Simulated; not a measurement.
Q: Species: Am34+. Configuration: [Kr] 4d10 4f14 5s1. Method: Dirac Kohn-Sham, exchange-only PBE, spin-unpolarised, spherical densities, finite nucleus; Fermi nuclear charge, rms radius 5.9048 fm; computed with a radial shooting solver on a logarithmic mesh with Libxc functionals. Some entries of the table are withheld. Estimate them.

| orbital | occ. | eigenvalue (hartree) | <r> (bohr) | <1/r> (bohr^-1) |
|---|---|---|---|---|
| 1s1/2 | 2 | -4636.596 | (1) | 129.8 |
| 2s1/2 | 2 | -908.3871 | 0.05377 | 33.08 |
| 2p1/2 | 2 | (2) | 0.04331 | 33.09 |
| 2p3/2 | 4 | (3) | 0.05394 | 23.67 |
| 3s1/2 | 2 | -259.7949 | 0.1400 | 12.02 |
| 3p1/2 | 2 | -246.4158 | 0.1311 | 11.94 |
| 3p3/2 | 4 | -207.8494 | 0.1501 | 9.441 |
| 3d3/2 | 4 | -186.5489 | 0.1291 | 9.347 |
| 3d5/2 | 6 | -178.8412 | 0.1347 | 8.859 |
| 4s1/2 | 2 | -94.25945 | 0.3009 | 5.208 |
| 4p1/2 | 2 | -88.10083 | 0.2980 | 5.108 |
| 4p3/2 | 4 | -77.61608 | 0.3333 | 4.258 |
| 4d3/2 | 4 | -67.77722 | 0.3266 | 4.095 |
| 4d5/2 | 6 | -65.82893 | 0.3366 | 3.928 |
| 4f5/2 | 6 | -52.92602 | 0.3174 | 3.701 |
| 4f7/2 | 8 | -52.38460 | 0.3221 | 3.639 |
| 5s1/2 | 1 | -46.17615 | 0.5725 | 2.589 |

A: 
(1) 1s1/2 <r> (bohr): 0.01302
(2) 2p1/2 eigenvalue (hartree): -879.5146
(3) 2p3/2 eigenvalue (hartree): -714.1752

Run time: the run behind this took 0.12 s on one thread (processor not recorded).
